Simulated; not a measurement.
`F[C](F)(F)[GeH3]` + `BO` → `B[O][GeH3]` + trifluoromethane  (ligand exchange at a Ge–C bond)

Calculated with an electronic-structure code (gas phase, PBE0-D4/def2-TZVP geometries, no zero-point term in ΔE). CCSD(T)/CBS adds triple-zeta CCSD(T) − MP2 to the extrapolated MP2 energy (def2 sets, frozen cores). This one scheme is used for every species. DFT in def2-TZVPP. For Ge outer-core shells are correlated without core-valence functions, which leaves a few kJ/mol of doubt a bond. Scalar relativity is left out up to krypton.

`F[C](F)(F)[GeH3]`:

Cartesian coordinates in Å:
```
F -1.240 -0.244 1.472
C -0.616 0.524 0.563
F 0.025 1.490 1.242
F -1.572 1.124 -0.165
Ge 0.639 -0.543 -0.584
H -0.197 -1.607 -1.299
H 1.283 0.429 -1.575
H 1.678 -1.173 0.346
```

`BO`:

Cartesian coordinates in Å:
```
B -0.055 0.396 -0.131
O -0.399 -0.887 0.097
H -0.882 1.095 -0.638
H 1.037 0.800 0.167
H 0.299 -1.405 0.505
```

`B[O][GeH3]`:

Z-matrix (Å, degrees):
```
Ge
O 1 1.798
H 1 1.533 2 105.9
H 1 1.535 2 108.2 3 -120.7
H 1 1.533 2 105.9 3 118.7
B 2 1.341 1 126.3 3 120.4
H 6 1.201 2 117.9 1 -179.9
H 6 1.208 2 120.9 1 0.1
```

`FC(F)F`:

Z-matrix (Å, degrees):
```
C
F 1 1.331
F 1 1.331 2 108.5
F 1 1.331 2 108.5 3 -117.7
H 1 1.093 2 110.4 3 121.1
```

```tsv
level	ΔE (kJ/mol)
r2SCAN0-D4	-62.4
PBE-QIDH	-67.0
BLYP	-56.1
CCSD/def2-SVP	-67.9
```

(1) What does CCSD(T)/CBS give? (Best estimate.)

Largest T1 diagnostic among the species: 0.014.

## Answers

(1) Computed: -61.8 kJ/mol. The listed levels differ from it by -0.6, -5.2, 5.7, -6.1 kJ/mol.

From PBE to PBE0 (25 % exact exchange), in def2-TZVPP and without D4, ΔE moves by −7.7 kJ/mol. At CCSD(T), def2-SVP lies −4.2 kJ/mol from the extrapolated value and def2-TZVPP −5.3 kJ/mol.

CCSD(T)/CBS has its own doubt, a few kJ/mol and more with outer-core shells, so smaller differences from it don't rank the levels.

Wall-clock times of runs on species here (5 to 8 atoms): PBE0-D4/def2-TZVPP single point (4 runs), 0.65 to 3.1 s each; CCSD(T)/def2-SVP single point (4 runs), 0.3 to 6.5 s each; r2SCAN0-D4/def2-TZVPP single point (4 runs), 1.3 to 6 s each; PBE0-D4/def2-TZVP relaxation (4 runs), 3.8 to 29 s each; CCSD(T)/def2-TZVPP single point (4 runs), 2.5 s to 2.3 min each; PBE0-D4/def2-TZVP vibrational analysis (4 runs), 11 to 96 s each. They ran on 2 to 4 threads of Arm Neoverse V1 or Arm Neoverse V2 (where recorded). Some hosts were shared with other jobs. The program was a development build.
